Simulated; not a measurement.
Reactions of `CB(N)F`.

Isolated molecules relaxed with PBE0-D4/def2-TZVP; ΔE leaves out vibrations. CCSD(T)/CBS is the MP2 limit (def2-TZVPP, def2-QZVPP) plus CCSD(T) − MP2 in def2-TZVPP, frozen cores. This one scheme is used for every species, atoms too. Functionals use def2-TZVPP. No spin–orbit coupling; open shells (•) take unrestricted orbitals. Spin–orbit coupling would lower the free atoms: a little for B, C, F. Bonds to Br, Ge, Se are less sure, by a few kJ/mol each and by 10 to 20 or more in all where they break to atoms, as the def2 sets lack core-valence functions. Scalar relativity is left out up to krypton. Each species was taken in one conformer, which may not be the lowest. Close contacts that the SMILES don't draw, and that count in the energies: Al···F 2.01 Å in `CB(F)[NH][AlH2]`.

| reaction | CCSD(T)/CBS(def2) (kJ/mol) |
| --- | --- |
| `CB(N)F` + HBr → `NB(F)Br` + CH₄ | -72 |
| `CB(N)F` + `O[SiH2][GeH2][F]` → `CB(F)[SiH2]O` + `[NH2][GeH2][F]` | ? |
| `CB(N)F` + `BNC` → `BN(C)B(C)F` + NH₃ | 33 |
| `CB(N)F` + `[OH][GeH3]` → `NB(F)[O][GeH3]` + CH₄ | -126 |
| `CB(N)F` + H₂S → `NB(F)S` + CH₄ | -53 |
| `CB(N)F` → B• + C• + F• + 5 H• + N• | ? |
| `CB(N)F` + `[NH2][AlH2]` → `CB(F)[NH][AlH2]` + NH₃ | 3 |
| `CB(N)F` → `NBF` + `[CH2]` (triplet) | 483 |
| `CB(N)F` + `F[SiH](F)[SeH]` → `NB(F)[SeH]` + `C[SiH](F)F` | ? |

Fill in the missing values. (An estimate is asked.)

The program gave: `CB(N)F` + `O[SiH2][GeH2][F]` → `CB(F)[SiH2]O` + `[NH2][GeH2][F]`: +143.7 kJ/mol; `CB(N)F` → B• + C• + F• + 5 H• + N•: +3620.7 kJ/mol; `CB(N)F` + `F[SiH](F)[SeH]` → `NB(F)[SeH]` + `C[SiH](F)F`: +5.5 kJ/mol.

Largest T1 diagnostic: 0.014, for B•.

Wall times of runs on species here (2 to 14 atoms): PBE0-D4/def2-TZVPP single point (21 runs), 0.25 to 3.9 s each; PBE0-D4/def2-TZVP vibrational analysis (17 runs), 1.7 s to 4.3 min each. They ran on 2 to 4 threads of various AMD EPYC, Arm Neoverse and Intel Xeon processors (where recorded). Some hosts were shared, so the times are rough. The program was a development build.
